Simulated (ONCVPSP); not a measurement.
# Building the ONCV potential for radium (Ra) (LDA (Perdew-Wang 92), scalar-relativistic).

The input file (ONCVPSP 4.0.1):

```
# ATOM AND REFERENCE CONFIGURATION
# atsym  z   nc   nv     iexc    psfile
  Ra 88.00   13    4  -001012      upf
#
#   n    l    f
    1    0    2.00
    2    0    2.00
    2    1    6.00
    3    0    2.00
    3    1    6.00
    3    2   10.00
    4    0    2.00
    4    1    6.00
    4    2   10.00
    4    3   14.00
    5    0    2.00
    5    1    6.00
    5    2   10.00
    6    0    2.00
    6    1    6.00
    7    0    1.50
    7    1    0.50
#
# PSEUDOPOTENTIAL AND OPTIMIZATION
# lmax
    2
#
#   l,   rc,      ep,       ncon, nbas, qcut
    0    2.65    0.00    4    8    4.40
    1    3.40    0.00    3    6    3.50
    2    3.10    0.15    4    9    2.80
#
# LOCAL POTENTIAL
# lloc, lpopt,  rc(5),   dvloc0
    4    5    1.75    2.00
#
# VANDERBILT-KLEINMAN-BYLANDER PROJECTORs
# l, nproj, debl
    0    2    0.90
    1    2    3.10
    2    2    3.30
#
# MODEL CORE CHARGE
# icmod, fcfact, rcfact
    3    5.50    1.35
#
# LOG DERIVATIVE ANALYSIS
# epsh1, epsh2, depsh
   -3.00    5.00    0.02
#
# OUTPUT GRID
# rlmax, drl
    6.00    0.01
#
# TEST CONFIGURATIONS
# ncnf
    4
# nvcnf
#   n    l    f
    4
    6    0    2.00
    6    1    6.00
    7    0    2.00
    7    1    0.00
#
    4
    6    0    2.00
    6    1    6.00
    7    0    1.00
    7    1    0.00
#
    4
    6    0    2.00
    6    1    6.00
    7    0    0.00
    7    1    0.00
#
    5
    6    0    2.00
    6    1    6.00
    7    0    1.00
    7    1    0.00
    6    2    1.00
#
```

Command:

```bash
oncvpsp.x < Ra.dat > Ra.out
```

The program printed (shortened: citation, most of the input echo, consistency checks and plot data are left out):

```
ONCVPSP  (Optimized Norm-Conservinng Vanderbilt PSeudopotential)
scalar-relativistic version 4.0.1

#   n    l    f        energy (Ha)
    1    0    2.00    -3.8280276E+03
    2    0    2.00    -7.0357010E+02
    2    1    6.00    -5.9277268E+02
    3    0    2.00    -1.7452972E+02
    3    1    6.00    -1.4342287E+02
    3    2   10.00    -1.1460554E+02
    4    0    2.00    -4.2806767E+01
    4    1    6.00    -3.2631601E+01
    4    2   10.00    -2.1784422E+01
    4    3   14.00    -1.0051820E+01
    5    0    2.00    -8.9404640E+00
    5    1    6.00    -5.8920462E+00
    5    2   10.00    -2.5716590E+00
    6    0    2.00    -1.3194042E+00
    6    1    6.00    -6.3916915E-01
    7    0    1.50    -1.4074265E-01
    7    1    0.50    -5.1123207E-02

Reference configufation results
  iterations    23
  all-electron total energy (Ha)   -2.49614850D+04

Begin loop to  construct optimized pseudo wave functions
and semi-local pseudopoentials for all angular momenta

Calculating optimized projector #   1

 for l=   0

    Fraction of norm inside rc  0.949549
    Optimizing pswf for qcut=   4.39 a_B^-1,  ecut=   9.65 Ha
    Residual kinetic energy error=  8.44D-06 Ha

    Energy error per electron        Cutoff
         Ha          eV             Ha
         0.01000     0.27211        4.89
         0.00100     0.02721        6.84
         0.00010     0.00272        8.39
         0.00001     0.00027        9.86

Calculating optimized projector #   2

 for l=   0

    Fraction of norm inside rc  0.072073
    Optimizing pswf for qcut=   4.39 a_B^-1,  ecut=   9.65 Ha
    Residual kinetic energy error=  9.56D-06 Ha

    Energy error per electron        Cutoff
         Ha          eV             Ha
         0.01000     0.27211        3.43
         0.00100     0.02721        6.43
         0.00010     0.00272        8.23
         0.00001     0.00027        9.80

Calculating optimized projector #   1

 for l=   1

    Fraction of norm inside rc  0.948935
    Optimizing pswf for qcut=   3.50 a_B^-1,  ecut=   6.14 Ha
    Residual kinetic energy error=  2.51D-07 Ha

    Energy error per electron        Cutoff
         Ha          eV             Ha
         0.01000     0.27211        2.74
         0.00100     0.02721        3.69
         0.00010     0.00272        4.57
         0.00001     0.00027        5.14

Calculating optimized projector #   2

 for l=   1

    Fraction of norm inside rc  0.048273
    Optimizing pswf for qcut=   3.50 a_B^-1,  ecut=   6.14 Ha
    Residual kinetic energy error=  4.54D-07 Ha

    Energy error per electron        Cutoff
         Ha          eV             Ha
         0.01000     0.27211        1.77
         0.00100     0.02721        2.84
         0.00010     0.00272        3.66
         0.00001     0.00027        4.43

WARNING wellstate: moderately localized bound state found for n= 6 l=  2
WARNING scattering state with energy  0.05000000
WARNING will be used for the first projector

   Wellstate for l =  2  n =  7
     eigenvalue =   0.0500
     asymptotic potential =   0.5500
     half-point radius = 21.2908

   Wellstate for l =  2  n = 10
     eigenvalue =   3.3500
     asymptotic potential =   3.8500
     half-point radius =  5.7533

Calculating optimized projector #   1

 for l=   2

    Fraction of norm inside rc  0.098190
    Optimizing pswf for qcut=   2.80 a_B^-1,  ecut=   3.91 Ha
    Residual kinetic energy error=  4.97D-05 Ha

    Energy error per electron        Cutoff
         Ha          eV             Ha
         0.01000     0.27211        1.68
         0.00100     0.02721        2.74
         0.00010     0.00272        3.69
         0.00001     0.00027        5.85

Calculating optimized projector #   2

 for l=   2

    Fraction of norm inside rc  0.152593
    Optimizing pswf for qcut=   2.80 a_B^-1,  ecut=   3.91 Ha
    Residual kinetic energy error=  4.12D-01 Ha

    Energy error per electron        Cutoff
         Ha          eV             Ha
         0.01000     0.27211        5.75
         0.00100     0.02721        7.56
         0.00010     0.00272       13.88
         0.00001     0.00027       26.57

Construct Vanderbilt / Kleinmman-Bylander projectors

B matrix Hermiticity error, ll=   0
   1   2    8.7005E-05

  Orthonormal projector coefficients  4.9147E+00  7.2175E-01

B matrix Hermiticity error, ll=   1
   1   2    2.2448E-05

  Orthonormal projector coefficients  2.5752E+00  3.0478E-01

B matrix Hermiticity error, ll=   2
   1   2    4.8627E-05

  Orthonormal projector coefficients  3.0001E+00  5.4489E-01

Model core correction analysis
  based on d2Exc/dn_idn_j

d2excae - all-electron derivatives

   -2.055640D-02   -1.695251D-02   -1.869851D-03   -8.412070D-04
   -1.695243D-02   -1.859852D-02   -4.292442D-03   -1.286176D-03
   -1.869749D-03   -4.291510D-03   -2.185178D-02   -1.610438D-02
   -8.412299D-04   -1.286068D-03   -1.608873D-02   -2.430589D-02

d2excps - pseudofunction derivatives with no core correction

   -3.456246D-02   -2.475730D-02   -3.170782D-03   -1.365616D-03
   -2.475844D-02   -2.274066D-02   -4.976954D-03   -1.568624D-03
   -3.171027D-03   -4.976066D-03   -2.199137D-02   -1.615462D-02
   -1.365772D-03   -1.568541D-03   -1.613897D-02   -2.432612D-02

rms 2nd derivative error    4.611352E-03

rmatch, rhocmatch    1.4658    2.0777

Teter function model core charge with specified parameters

d2excps - pseudofunction derivatives with core correction

   -2.091061D-02   -1.705222D-02   -2.044182D-03   -8.634410D-04
   -1.705217D-02   -1.769871D-02   -4.418545D-03   -1.272325D-03
   -2.044076D-03   -4.417610D-03   -2.187637D-02   -1.611315D-02
   -8.634558D-04   -1.272209D-03   -1.609750D-02   -2.430615D-02

rms 2nd derivative error    2.561406E-04

Pseudoatom total energy  -24.819655

Diagnostic tests using Vanderbilt-Kleinman-Bylander pseudopotentials
  1 or more projectors used as specified by nproj input data

   l    rcore       rmatch      e in        delta e   norm test  slope test

   0   2.6502159   2.7306822  -1.3194042   0.0000004   1.0001062   1.0001020
   0   2.6502159   2.7306822  -0.1407427   0.0000009   1.0000221   1.0000188

   1   3.4071908   3.5106405  -0.6391691  -0.0000003   1.0000690   1.0000679
   1   3.4071908   3.5106405  -0.0511232   0.0000009   1.0000287   1.0000068

   2   3.1147754   3.2093468   0.0500000   0.0000005   1.0000270   1.0000270
   2   3.1147754   3.2093468   3.3500000   0.0000028   1.0001435   1.0001435

 Testing for bound ghosts
   n   l    E NL Schr. Eq   E Basis Diag.   E Cutoff

   1   0       -1.319404       -1.319402     37.68
   2   0       -0.140742       -0.125448     37.68

   2   1       -0.639169       -0.639105     13.50
   3   1       -0.051122       -0.035557     13.50

   3   2       -0.070332       -0.066421     45.71

 Testing for highly-localized positive-energy ghosts
       l    <radius>/rc     E Basis Diag.   E Cutoff

       0        0.557316        1.903369     37.68  WARNING - GHOST(+)

Test configuration 0

   n   l     f        eae           eps        diff
   1   0  2.0000-3828.02758472
   2   0  2.0000 -703.57009846
   2   1  6.0000 -592.77267675
   3   0  2.0000 -174.52971594
   3   1  6.0000 -143.42287092
   3   2 10.0000 -114.60554351
   4   0  2.0000  -42.80676735
   4   1  6.0000  -32.63160069
   4   2 10.0000  -21.78442181
   4   3 14.0000  -10.05182014
   5   0  2.0000   -8.94046401
   5   1  6.0000   -5.89204618
   5   2 10.0000   -2.57165898
   6   0  2.0000   -1.31940425   -1.31940383    4.21D-07
   6   1  6.0000   -0.63916915   -0.63916946   -3.16D-07
   7   0  1.5000   -0.14074265   -0.14074174    9.12D-07
   7   1  0.5000   -0.05112321   -0.05112236    8.51D-07

    Total energies and differences
      AE_ref= -2.49614850D+04  AE_tst= -2.49614850D+04  dif=  0.00D+00
      PS_ref= -2.48196546D+01  PS_tst= -2.48196546D+01  dif=  2.17D-13
      PSP excitation error= -2.17D-13

Test configuration 1

   n   l     f        eae           eps        diff
   1   0  2.0000-3828.00082712
   2   0  2.0000 -703.54333919
   2   1  6.0000 -592.74593243
   3   0  2.0000 -174.50292507
   3   1  6.0000 -143.39608273
   3   2 10.0000 -114.57875471
   4   0  2.0000  -42.77998125
   4   1  6.0000  -32.60481910
   4   2 10.0000  -21.75764357
   4   3 14.0000  -10.02504235
   5   0  2.0000   -8.91376684
   5   1  6.0000   -5.86538710
   5   2 10.0000   -2.54507892
   6   0  2.0000   -1.29317614   -1.29320410   -2.80D-05
   6   1  6.0000   -0.61382300   -0.61389709   -7.41D-05
   7   0  2.0000   -0.12571718   -0.12571245    4.73D-06

    Total energies and differences
      AE_ref= -2.49614850D+04  AE_tst= -2.49615290D+04  dif= -4.40D-02
      PS_ref= -2.48196546D+01  PS_tst= -2.48636912D+01  dif= -4.40D-02
      PSP excitation error= -3.06D-06

Test configuration 2

   n   l     f        eae           eps        diff
   1   0  2.0000-3828.21458637
   2   0  2.0000 -703.75695675
   2   1  6.0000 -592.95953703
   3   0  2.0000 -174.71650862
   3   1  6.0000 -143.60966154
   3   2 10.0000 -114.79233660
   4   0  2.0000  -42.99347686
   4   1  6.0000  -32.81829652
   4   2 10.0000  -21.97110571
   4   3 14.0000  -10.23849662
   5   0  2.0000   -9.12688061
   5   1  6.0000   -6.07836360
   5   2 10.0000   -2.75775497
   6   0  2.0000   -1.50427127   -1.50440548   -1.34D-04
   6   1  6.0000   -0.82222131   -0.82226820   -4.69D-05
   7   0  1.0000   -0.29234678   -0.29235426   -7.48D-06

    Total energies and differences
      AE_ref= -2.49614850D+04  AE_tst= -2.49613217D+04  dif=  1.63D-01
      PS_ref= -2.48196546D+01  PS_tst= -2.46563297D+01  dif=  1.63D-01
      PSP excitation error= -3.58D-05

Test configuration 3

   n   l     f        eae           eps        diff
   1   0  2.0000-3828.46348848
   2   0  2.0000 -704.00557864
   2   1  6.0000 -593.20813581
   3   0  2.0000 -174.96505442
   3   1  6.0000 -143.85819829
   3   2 10.0000 -115.04088000
   4   0  2.0000  -43.24184525
   4   1  6.0000  -33.06662918
   4   2 10.0000  -22.21940855
   4   3 14.0000  -10.48678390
   5   0  2.0000   -9.37450397
   5   1  6.0000   -6.32572367
   5   2 10.0000   -3.00454687
   6   0  2.0000   -1.74798943   -1.74836827   -3.79D-04
   6   1  6.0000   -1.06077820   -1.06081602   -3.78D-05

    Total energies and differences
      AE_ref= -2.49614850D+04  AE_tst= -2.49609413D+04  dif=  5.44D-01
      PS_ref= -2.48196546D+01  PS_tst= -2.42758264D+01  dif=  5.44D-01
      PSP excitation error= -1.35D-04

Test configuration 4

   n   l     f        eae           eps        diff
   1   0  2.0000-3827.98515076
   2   0  2.0000 -703.52643428
   2   1  6.0000 -592.72905525
   3   0  2.0000 -174.48614553
   3   1  6.0000 -143.37930706
   3   2 10.0000 -114.56188240
   4   0  2.0000  -42.76328201
   4   1  6.0000  -32.58811524
   4   2 10.0000  -21.74091000
   4   3 14.0000  -10.00831185
   5   0  2.0000   -8.89688156
   5   1  6.0000   -5.84844109
   5   2 10.0000   -2.52786520
   6   0  2.0000   -1.27560828   -1.27711674   -1.51D-03
   6   1  6.0000   -0.59810612   -0.59860505   -4.99D-04
   7   0  1.0000   -0.12030206   -0.12039975   -9.77D-05
   6   2  1.0000   -0.04566447   -0.04562123    4.32D-05

    Total energies and differences
      AE_ref= -2.49614850D+04  AE_tst= -2.49614552D+04  dif=  2.98D-02
      PS_ref= -2.48196546D+01  PS_tst= -2.47897097D+01  dif=  2.99D-02
      PSP excitation error= -1.44D-04
```

The run took about 4.5 s on one core of a shared server CPU.
